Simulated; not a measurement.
Consider the hydrogenolysis of a C–N bond: `CC(N)N[SiH3]` + H₂ → `CCN[SiH3]` + NH₃.

Computed with an electronic-structure code on PBE0-D4/def2-TZVP structures; ΔE is electronic, products minus reactants. CCSD(T)/CBS adds triple-zeta CCSD(T) − MP2 to the extrapolated MP2 energy (def2 sets, frozen cores). This one scheme is used for every species. Functionals use def2-TZVPP. B3LYP here is the variant with VWN-RPA as its local correlation; programs differ in this. One conformer a species, not always the lowest.

**Question.** Is it downhill or uphill in electronic energy at CCSD(T)/CBS, and by how much? (An estimate is asked.)

**Answer.** Computed: Downhill: ΔE = -16.5 kcal/mol.

**Question.** What do these levels give: r2SCAN-D4, B3LYP-D4, B2PLYP, PBE, r2SCAN, PBE0, MP2/def2-TZVPP, CCSD/def2-TZVPP, HF/def2-QZVPP, SCS-MP2/def2-QZVPP, HF/CBS(def2), MP2/CBS(def2)? (Estimate.)

**Answer.** The calculation gave: r2SCAN-D4 -15.6, B3LYP-D4 -16.4, B2PLYP -17.7, PBE -16.9, r2SCAN -16.1, PBE0 -17.7, MP2/def2-TZVPP -15.7, CCSD/def2-TZVPP -17.4, HF/def2-QZVPP -21.1, SCS-MP2/def2-QZVPP -16.8, HF/CBS(def2) -21.1, MP2/CBS(def2) -16.0 kcal/mol.

Largest T1 diagnostic among the species: 0.010.

In def2-TZVPP, CCSD(T) changes the Hartree–Fock value by +4.7 kcal/mol (the triples alone add +1.2 kcal/mol) and MP2 changes it by +5.2 kcal/mol. From PBE to PBE0 (25 % exact exchange), in def2-TZVPP and without D4, ΔE moves by −0.8 kcal/mol.

Wall-clock times of runs on species here (2 to 15 atoms): PBE0-D4/def2-TZVPP single point (4 runs), 0.05 to 10 s each; r2SCAN-D4/def2-TZVPP single point (4 runs), 0.2 to 14 s each; PBE0-D4/def2-TZVP relaxation (4 runs), 0.15 s to 1.7 min each; CCSD(T)/def2-TZVPP single point (4 runs), 0.1 s to 18 min each. They ran on 2 to 4 threads of various AMD EPYC and Arm Neoverse processors (where recorded). Some hosts were shared with other jobs. The program was a development build.
